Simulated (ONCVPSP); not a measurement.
# manganese: ONCV pseudisation with PBEsol, scalar-relativistic reference atom.

ONCVPSP 4.0.1 was run on this input:

```
# ATOM AND REFERENCE CONFIGURATION
# atsym  z   nc   nv     iexc    psfile
  Mn 25.00    3    4  -116133      upf
#
#   n    l    f
    1    0    2.00
    2    0    2.00
    2    1    6.00
    3    0    2.00
    3    1    6.00
    3    2    5.00
    4    0    2.00
#
# PSEUDOPOTENTIAL AND OPTIMIZATION
# lmax
    2
#
#   l,   rc,      ep,       ncon, nbas, qcut
    0    1.45    0.00    4    8    8.10
    1    1.35    0.00    3    7    8.80
    2    0.95    0.00    3    6   10.30
#
# LOCAL POTENTIAL
# lloc, lpopt,  rc(5),   dvloc0
    4    2    0.75    0.00
#
# VANDERBILT-KLEINMAN-BYLANDER PROJECTORs
# l, nproj, debl
    0    2    2.00
    1    3    1.20
    2    2    1.80
#
# MODEL CORE CHARGE
# icmod, fcfact, rcfact
    3    3.75    1.70
#
# LOG DERIVATIVE ANALYSIS
# epsh1, epsh2, depsh
   -5.00    5.00    0.04
#
# OUTPUT GRID
# rlmax, drl
    6.00    0.01
#
# TEST CONFIGURATIONS
# ncnf
    4
# nvcnf
#   n    l    f
    4
    3    0    2.00
    3    1    6.00
    3    2    5.00
    4    0    1.00
#
    4
    3    0    2.00
    3    1    6.00
    3    2    5.00
    4    0    0.00
#
    4
    3    0    2.00
    3    1    6.00
    3    2    4.00
    4    0    0.00
#
    5
    3    0    2.00
    3    1    6.00
    3    2    5.00
    4    0    1.00
    4    1    1.00
#
```

Command:

```bash
oncvpsp.x < Mn.dat > Mn.out
```

Resulting log (shortened: citation, most of the input echo, consistency checks and plot data are left out):

```
ONCVPSP  (Optimized Norm-Conservinng Vanderbilt PSeudopotential)
scalar-relativistic version 4.0.1

#   n    l    f        energy (Ha)
    1    0    2.00    -2.3602738E+02
    2    0    2.00    -2.7308692E+01
    2    1    6.00    -2.3143214E+01
    3    0    2.00    -3.1473679E+00
    3    1    6.00    -2.0021958E+00
    3    2    5.00    -2.4968332E-01
    4    0    2.00    -1.8833920E-01

Reference configufation results
  iterations    29
  all-electron total energy (Ha)   -1.15716478D+03

Begin loop to  construct optimized pseudo wave functions
and semi-local pseudopoentials for all angular momenta

Calculating optimized projector #   1

 for l=   0

    Fraction of norm inside rc  0.951461
    Optimizing pswf for qcut=   8.11 a_B^-1,  ecut=  32.87 Ha
    Residual kinetic energy error=  5.06D-06 Ha

    Energy error per electron        Cutoff
         Ha          eV             Ha
         0.01000     0.27211        9.27
         0.00100     0.02721       21.99
         0.00010     0.00272       27.15
         0.00001     0.00027       31.34

Calculating optimized projector #   2

 for l=   0

    Fraction of norm inside rc  0.045332
    Optimizing pswf for qcut=   8.11 a_B^-1,  ecut=  32.87 Ha
    Residual kinetic energy error=  5.04D-06 Ha

    Energy error per electron        Cutoff
         Ha          eV             Ha
         0.01000     0.27211        6.32
         0.00100     0.02721       18.45
         0.00010     0.00272       25.91
         0.00001     0.00027       31.22

WARNING wellstate: negative energy specified for n= 4 l=  1
WARNING scattering state with energy  0.25000000
WARNING will be used for the first projector

   Wellstate for l =  1  n =  4
     eigenvalue =   0.2500
     asymptotic potential =   0.7500
     half-point radius =  3.2676

   Wellstate for l =  1  n =  5
     eigenvalue =   1.4500
     asymptotic potential =   1.9500
     half-point radius =  3.5725

Calculating optimized projector #   1

 for l=   1

    Fraction of norm inside rc  0.883653
    Optimizing pswf for qcut=   8.81 a_B^-1,  ecut=  38.76 Ha
    Residual kinetic energy error=  3.50D-06 Ha

    Energy error per electron        Cutoff
         Ha          eV             Ha
         0.01000     0.27211       22.23
         0.00100     0.02721       28.19
         0.00010     0.00272       32.85
         0.00001     0.00027       37.09

Calculating optimized projector #   2

 for l=   1

    Fraction of norm inside rc  0.060362
    Optimizing pswf for qcut=   8.81 a_B^-1,  ecut=  38.76 Ha
    Residual kinetic energy error=  1.09D-06 Ha

    Energy error per electron        Cutoff
         Ha          eV             Ha
         0.01000     0.27211       17.89
         0.00100     0.02721       24.74
         0.00010     0.00272       30.40
         0.00001     0.00027       34.93

Calculating optimized projector #   3

 for l=   1

    Fraction of norm inside rc  0.058607
    Optimizing pswf for qcut=   8.81 a_B^-1,  ecut=  38.76 Ha
    Residual kinetic energy error=  1.76D-06 Ha

    Energy error per electron        Cutoff
         Ha          eV             Ha
         0.01000     0.27211       18.72
         0.00100     0.02721       25.54
         0.00010     0.00272       31.25
         0.00001     0.00027       35.78

   Wellstate for l =  2  n =  4
     eigenvalue =   1.5503
     asymptotic potential =   2.0503
     half-point radius =  2.3853

Calculating optimized projector #   1

 for l=   2

    Fraction of norm inside rc  0.435341
    Optimizing pswf for qcut=  10.31 a_B^-1,  ecut=  53.12 Ha
    Residual kinetic energy error=  8.15D-03 Ha

    Energy error per electron        Cutoff
         Ha          eV             Ha
         0.01000     0.27211       51.83
         0.00100     0.02721      140.06

Calculating optimized projector #   2

 for l=   2

    Fraction of norm inside rc  0.134418
    Optimizing pswf for qcut=  10.31 a_B^-1,  ecut=  53.12 Ha
    Residual kinetic energy error=  6.68D-03 Ha

    Energy error per electron        Cutoff
         Ha          eV             Ha
         0.01000     0.27211       50.75
         0.00100     0.02721       82.96
         0.00010     0.00272      165.34

Construct Vanderbilt / Kleinmman-Bylander projectors

B matrix Hermiticity error, ll=   0
   1   2    2.5164E-04

  Orthonormal projector coefficients  1.0206E+01  2.3053E+00

B matrix Hermiticity error, ll=   1
   1   2    2.3176E-04
   1   3   -3.4218E-04
   2   3    4.6390E-05

  Orthonormal projector coefficients  5.1395E+00  1.7328E+00  1.6635E-01

B matrix Hermiticity error, ll=   2
   1   2    2.2206E-04

  Orthonormal projector coefficients -1.4286E+01 -5.8384E+00

Model core correction analysis
  based on d2Exc/dn_idn_j

d2excae - all-electron derivatives

   -4.192311D-02   -3.886650D-02   -2.761807D-02   -2.041362D-03
   -3.886677D-02   -3.716145D-02   -2.734436D-02   -2.506734D-03
   -2.761858D-02   -2.734464D-02   -2.505313D-02   -7.852560D-03
   -2.041309D-03   -2.506576D-03   -7.850430D-03   -3.123037D-02

d2excps - pseudofunction derivatives with no core correction

   -4.897887D-02   -4.066830D-02   -3.023389D-02   -2.655523D-03
   -4.066908D-02   -3.913733D-02   -3.049099D-02   -2.603063D-03
   -3.023424D-02   -3.049126D-02   -2.709400D-02   -7.951182D-03
   -2.655974D-03   -2.602904D-03   -7.949060D-03   -3.128004D-02

rms 2nd derivative error    2.482817E-03

rmatch, rhocmatch    0.4362   35.8711

Teter function model core charge with specified parameters

d2excps - pseudofunction derivatives with core correction

   -3.613667D-02   -3.442101D-02   -2.625523D-02   -1.795793D-03
   -3.442092D-02   -3.465909D-02   -2.731433D-02   -2.207468D-03
   -2.625537D-02   -2.731452D-02   -2.474942D-02   -7.706895D-03
   -1.795698D-03   -2.207287D-03   -7.704763D-03   -3.122250D-02

rms 2nd derivative error    2.283428E-03

Pseudoatom total energy -104.557715

Diagnostic tests using Vanderbilt-Kleinman-Bylander pseudopotentials
  1 or more projectors used as specified by nproj input data

   l    rcore       rmatch      e in        delta e   norm test  slope test

   0   1.4516166   1.4956908  -3.1473679   0.0000033   1.0001651   1.0001525
   0   1.4516166   1.4956908  -0.1883392   0.0000037   1.0000347   1.0000280

   1   1.3510647   1.3920860  -2.0021958  -0.0000089   1.0001369   1.0001466
   1   1.3510647   1.3920860   0.2500000   0.0000516   1.0002903   1.0002903
   1   1.3510647   1.3920860   1.4500000   0.0000963   1.0002990   1.0002990

   2   0.9549778   0.9839730  -0.2496833  -0.0002548   0.9999678   0.9989472
   2   0.9549778   0.9839730   1.5503167  -0.0003400   1.0002238   1.0002238

 Testing for bound ghosts
   n   l    E NL Schr. Eq   E Basis Diag.   E Cutoff

   1   0       -3.147365       -3.147360    125.39
   2   0       -0.188336       -0.083129    125.39

   2   1       -2.002205       -2.002153    166.30

   3   2       -0.249938       -0.201062    200.97

 Testing for highly-localized positive-energy ghosts
       l    <radius>/rc     E Basis Diag.   E Cutoff

Test configuration 0

   n   l     f        eae           eps        diff
   1   0  2.0000 -236.02738122
   2   0  2.0000  -27.30869210
   2   1  6.0000  -23.14321383
   3   0  2.0000   -3.14736793   -3.14736467    3.25D-06
   3   1  6.0000   -2.00219575   -2.00220470   -8.94D-06
   3   2  5.0000   -0.24968332   -0.24993808   -2.55D-04
   4   0  2.0000   -0.18833920   -0.18833554    3.66D-06

    Total energies and differences
      AE_ref= -1.15716478D+03  AE_tst= -1.15716478D+03  dif=  0.00D+00
      PS_ref= -1.04557715D+02  PS_tst= -1.04557715D+02  dif= -2.98D-13
      PSP excitation error=  2.98D-13

Test configuration 1

   n   l     f        eae           eps        diff
   1   0  2.0000 -236.33228963
   2   0  2.0000  -27.60675663
   2   1  6.0000  -23.44185977
   3   0  2.0000   -3.44982443   -3.44991187   -8.74D-05
   3   1  6.0000   -2.30512070   -2.30515462   -3.39D-05
   3   2  5.0000   -0.54883277   -0.54922800   -3.95D-04
   4   0  1.0000   -0.43651714   -0.43649776    1.94D-05

    Total energies and differences
      AE_ref= -1.15716478D+03  AE_tst= -1.15685488D+03  dif=  3.10D-01
      PS_ref= -1.04557715D+02  PS_tst= -1.04247794D+02  dif=  3.10D-01
      PSP excitation error= -1.88D-05

Test configuration 2

   n   l     f        eae           eps        diff
   1   0  2.0000 -236.68849547
   2   0  2.0000  -27.95261735
   2   1  6.0000  -23.78859054
   3   0  2.0000   -3.80054274   -3.80094668   -4.04D-04
   3   1  6.0000   -2.65597507   -2.65611438   -1.39D-04
   3   2  5.0000   -0.89231028   -0.89295706   -6.47D-04

    Total energies and differences
      AE_ref= -1.15716478D+03  AE_tst= -1.15628482D+03  dif=  8.80D-01
      PS_ref= -1.04557715D+02  PS_tst= -1.03677716D+02  dif=  8.80D-01
      PSP excitation error= -3.81D-05

Test configuration 3

   n   l     f        eae           eps        diff
   1   0  2.0000 -237.38077616
   2   0  2.0000  -28.66941917
   2   1  6.0000  -24.50321923
   3   0  2.0000   -4.46683287   -4.46983847   -3.01D-03
   3   1  6.0000   -3.31251177   -3.31320061   -6.89D-04
   3   2  4.0000   -1.51270486   -1.51273472   -2.99D-05

    Total energies and differences
      AE_ref= -1.15716478D+03  AE_tst= -1.15509120D+03  dif=  2.07D+00
      PS_ref= -1.04557715D+02  PS_tst= -1.02483598D+02  dif=  2.07D+00
      PSP excitation error= -5.36D-04

Test configuration 4

   n   l     f        eae           eps        diff
   1   0  2.0000 -236.08715759
   2   0  2.0000  -27.36519344
   2   1  6.0000  -23.19989860
   3   0  2.0000   -3.20693657   -3.20715737   -2.21D-04
   3   1  6.0000   -2.06189312   -2.06198631   -9.32D-05
   3   2  5.0000   -0.30678968   -0.30712809   -3.38D-04
   4   0  1.0000   -0.22434306   -0.22434050    2.56D-06
   4   1  1.0000   -0.07782860   -0.07782423    4.38D-06

    Total energies and differences
      AE_ref= -1.15716478D+03  AE_tst= -1.15702203D+03  dif=  1.43D-01
      PS_ref= -1.04557715D+02  PS_tst= -1.04414957D+02  dif=  1.43D-01
      PSP excitation error= -1.26D-05
```

The run took about 6.7 s on one core of a shared server CPU.
